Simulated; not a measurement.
`[F][In]([Cl])[O][SiH3]` + CH₄ → `[CH3][In]([F])[O][SiH3]` + HCl  (formal exchange of groups at the In–Cl bond)

Program: an electronic-structure code. Geometries: PBE0-D4/def2-TZVP. ΔE: electronic, gas phase. CCSD(T)/CBS adds triple-zeta CCSD(T) − MP2 to the extrapolated MP2 energy (def2 sets, frozen cores). This one scheme is used for every species. Functionals use def2-TZVPP. Elements past krypton have def2 core potentials. For In outer-core shells are correlated without core-valence functions, which leaves a few kJ/mol of doubt a bond. One conformer a species, not always the lowest.

CCSD(T)/CBS gives +104.4 kJ/mol.

Another level gave +101.8 kJ/mol. Which?
A. MP2/def2-TZVPP
B. BHLYP/def2-TZVPP
C. PBE0/def2-TZVPP
D. r2SCAN0/def2-TZVPP

A. MP2/def2-TZVPP 101.8, r2SCAN0 111.8, PBE0 107.0, BHLYP 116.9 kJ/mol.

Largest T1 diagnostic among the species: 0.015.

At CCSD(T), def2-SVP lies +13.9 kJ/mol from the extrapolated value and def2-TZVPP −1.9 kJ/mol. In def2-TZVPP, CCSD(T) changes the Hartree–Fock value by −30.8 kJ/mol (the triples alone add −1.7 kJ/mol) and MP2 changes it by −31.5 kJ/mol. Leaving LDA and LC-ωPBE aside and taking each functional with its dispersion term where it has one, the values, not all of them listed here, spread over 15.9 kJ/mol, from PBE-D4 to B97M-V. LDA lies −10.7 kJ/mol from PBE without D4.

CCSD(T)/CBS has its own doubt, a few kJ/mol and more with outer-core shells, so smaller differences from it don't rank the levels.

Wall times of runs on species here (2 to 11 atoms): PBE-D4/def2-TZVPP single point (4 runs), 0.25 to 9.1 s each on 2 to 4 threads; PBE0-D4/def2-TZVP vibrational analysis (4 runs), 1.5 s to 3.1 min each on 2 to 4 threads, plus one NVIDIA H100 GPU for one of the runs. The processor wasn't recorded. Some GPUs were shared, so the times are rough. The program was a development build.
